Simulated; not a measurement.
The numbers below are computed, except where a source is named.
At II, configuration [Xe] 4f13.5 5d10 6s2 6p4.5 (fractional occupations, a model configuration). Code: a radial shooting solver on a logarithmic mesh with Libxc functionals. Model: scalar-relativistic Kohn-Sham, PBEsol, spin-polarised, spherical densities, finite nucleus; open shells are filled with parallel spins first (spin-orbit coupling, left out, can overturn this in heavy ions); Fermi nuclear charge, rms radius 5.5391 fm.

X-ray form factor f0, the Fourier transform of the density (f0(0) = 84):

sin(theta)/lambda (1/angstrom)  f0 (electrons)
0.05                                    82.847
0.1                                     79.791
0.15                                    75.719
0.2                                     71.419
0.25                                    67.312
0.3                                     63.514
0.4                                     56.746
0.5                                     50.870
0.6                                     45.808
0.8                                     37.815
1                                       31.764
1.25                                    25.785
1.5                                     21.235
2                                       15.853

The calculation behind this needed 0.3 s of wall time on one thread (processor not recorded).
